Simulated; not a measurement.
Si₃C₅ (the lowest singlet isomer of a short search) was relaxed with PBE-D4 (def2-SVP, def2-SVPD) in these states: charge +1 doublet, charge -1 doublet, neutral quintet, neutral singlet, neutral triplet. The geometries follow in no particular order.

A:

```csv
atom,x (Å),y (Å),z (Å)
Si1,-0.414,1.125,-2.297
Si2,2.404,0.965,-0.030
Si3,-1.513,-1.588,1.769
C4,0.560,0.588,-0.655
C5,-0.846,0.153,-0.867
C6,-0.038,-0.677,1.180
C7,-1.189,-0.611,0.254
C8,1.035,0.046,0.646
```

B:

```xyz
8

Si    0.965   -0.027   -2.189
Si   -1.320    0.743   -1.577
Si    0.170    0.729    2.660
C    -0.018   -0.932   -0.835
C     1.166   -0.209   -0.262
C    -0.629   -0.036    1.212
C     0.808    0.286    1.006
C    -1.142   -0.554   -0.017
```

C:

Cartesian coordinates in Å:
```
Si 1.2971 -2.0754 -0.8674
Si 2.0333 1.4878 -0.6280
Si -2.5882 0.4566 1.1622
C 0.9860 -0.1740 -0.4426
C -0.0568 -1.1809 -0.1582
C -0.9022 0.8740 0.5153
C -1.1871 -0.5053 0.4227
C 0.4180 1.1171 -0.0039
```

D:

```csv
atom,x (Å),y (Å),z (Å)
Si1,0.8657,0.9708,-2.2166
Si2,-1.7823,1.8491,-0.1006
Si3,0.6955,-2.1400,1.7585
C4,-0.2548,0.7839,-0.6441
C5,0.8701,-0.1763,-0.8313
C6,-0.2760,-0.6737,1.1482
C7,0.8336,-1.0417,0.2614
C8,-0.9518,0.4279,0.6246
```

E:

Cartesian coordinates in Å:
```
Si -0.5822 1.4023 2.1034
Si -2.2106 0.8882 -1.0267
Si 2.1570 -1.7690 -0.8316
C -0.8029 0.6585 0.3096
C 0.3924 0.2865 1.0847
C 0.5403 -0.8091 -0.9520
C 1.1848 -0.6056 0.2869
C -0.6788 -0.0517 -0.9743
```

Task: Judge from the bond lengths which geometry belongs to which state (an estimate).

Result: A is the charge +1 doublet (Si2–C4 1.983 Å, Si2–C8 1.782 Å, Si1–C5 1.782 Å); B is the neutral quintet (Si2–C4 2.247 Å, Si2–C8 2.036 Å, Si1–C5 1.946 Å); C is the neutral singlet (Si2–C4 1.973 Å, Si2–C8 1.771 Å, Si1–C5 1.771 Å); D is the neutral triplet (Si2–C4 1.940 Å, Si2–C8 1.799 Å, Si1–C5 1.799 Å); E is the charge -1 doublet (Si2–C4 1.954 Å, Si2–C8 1.798 Å, Si1–C5 1.798 Å).

At PBE-D4/def2-SVP the gap within one spin of the charge 0 triplet nearly closes, so an electron or hole may be smeared out by delocalisation error. At PBE-D4/def2-SVPD the highest occupied level of the relaxed charge -1 doublet lies above zero (up to 0.78 eV). By energy differences its removal costs 1.04 eV (each at its own geometry, to the charge 0 singlet, at PBE0-D4/def2-TZVPD). At PBE0-D4/def2-TZVP a singlet lies 3.94 eV below the neutral quintet. At PBE0-D4/def2-TZVP a singlet lies 1.90 eV below the neutral triplet. These are the stationary points nearest to one start from a short search; other shapes may lie lower in each state.

Wall times with 8 atoms in the input: PBE-D4/def2-SVP relaxation (4 runs), 5.5 to 63 s each; PBE-D4/def2-SVPD relaxation, 16 s. They ran on 4 threads of Arm Neoverse V1. Launch command: `dft run in.yaml --threads 4 --pin off --events-out ev --progress --plain --max-ram 8704MiB`. This isn't a like-for-like benchmark. The hosts were shared, so the times are rough. The program was a development build.
